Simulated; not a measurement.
**What each rung costs, and what it gives**

Saddle point of CH4AlClO2, singlet (CH₄AlClO₂ ([CH3][O][Al]([OH])[Cl]) → CH₂AlClO ([Cl][Al]1[CH2][O]1) + H₂O (still joined by a long Al–O bond); bonds formed: Al1–C4, O2–H5; bonds broken: C4–H5; bonds weakened to dative contacts: Al1–O2), PBE0-D4/def2-TZVP structure:

```
9
angstrom
Al -0.3045 -0.7037 0.6264
O -0.6212 1.1013 0.9682
O 1.2229 -0.8865 -0.0980
C 0.4295 -0.1391 -1.1069
H -0.3472 0.9950 -0.1069
Cl -1.5399 -1.9910 1.6824
H -0.0139 1.6524 1.4747
H 0.1865 -0.7612 -1.9721
H 0.9876 0.7327 -1.4677
```

Barriers are electronic and count from the start structure reached by relaxing down the imaginary mode.

Basis: as named in each row; cores frozen in the correlated methods. B3LYP uses VWN-RPA correlation. Extrapolation: Hartree–Fock as exp(−7.88 √X), correlation as X^−2.97.

Times are rough, for one single point on 4 threads of a shared host (Intel Xeon).

The estimate by CCSD(T) at an estimated basis limit (MP2 extrapolated from triple and quadruple zeta, plus CCSD(T) − MP2 in triple zeta) is 3.127 eV.

| method | basis | time (s) | barrier (eV) | method less estimate |
| --- | --- | --- | --- | --- |
| HF | STO-3G | under 1 | 3.804 | 0.677 |
| PBE-D4 | STO-3G | under 1 | 2.023 | -1.104 |
| SPW92 | def2-SVP | 1 | 2.399 | -0.728 |
| B3LYP-D4 | 6-31G | 2 | 3.302 | 0.175 |
| PBE-D4 | def2-SVP | 2 | 2.645 | -0.482 |
| PBE0-D4 | def2-SVP | 2 | 2.892 | -0.235 |
| SPW92 | def2-TZVPP | 2 | 2.504 | -0.623 |
| PBE-D4 | def2-TZVPP | 4 | 2.728 | -0.399 |
| BLYP-D4 | def2-TZVPP | 4 | 2.996 | -0.131 |
| B3LYP-D4 | def2-TZVPP | 5 | 3.146 | 0.019 |
| r2SCAN-D4 | def2-TZVPP | 5 | 2.914 | -0.213 |
| BHLYP-D4 | def2-TZVPP | 6 | 3.401 | 0.274 |
| PBE0-D4 | def2-TZVPP | 6 | 2.941 | -0.186 |
| CAM-B3LYP-D4 | def2-TZVPP | 6 | 3.192 | 0.065 |
| wB97M-V | def2-SVP | 6 | 2.966 | -0.161 |
| CCSD(T) | def2-SVP | 6 | 3.184 | 0.057 |
| r2SCAN0-D4 | def2-TZVPP | 7 | 3.060 | -0.067 |
| PBE-QIDH | def2-TZVPP | 9 | 3.092 | -0.035 |
| B2PLYP | def2-TZVPP | 10 | 3.173 | 0.046 |
| RPA on PBE | def2-TZVPP | 11 | 3.089 | -0.038 |
| B97M-V | def2-TZVPP | 12 | 3.072 | -0.055 |
| wB97X-V | def2-TZVPP | 12 | 3.107 | -0.020 |
| wB97M-V | def2-TZVPP | 12 | 3.051 | -0.076 |
| MP2 | def2-QZVPP | 44 | 3.105 | -0.022 |
| CCSD(T) | def2-TZVPP | 150 | 3.133 | 0.006 |

All methods are single points on the PBE0-D4 structures.

No T1 diagnostic of these runs exceeds 0.014.

Labels in which every atom is bracketed show which atoms are joined, not bond orders.
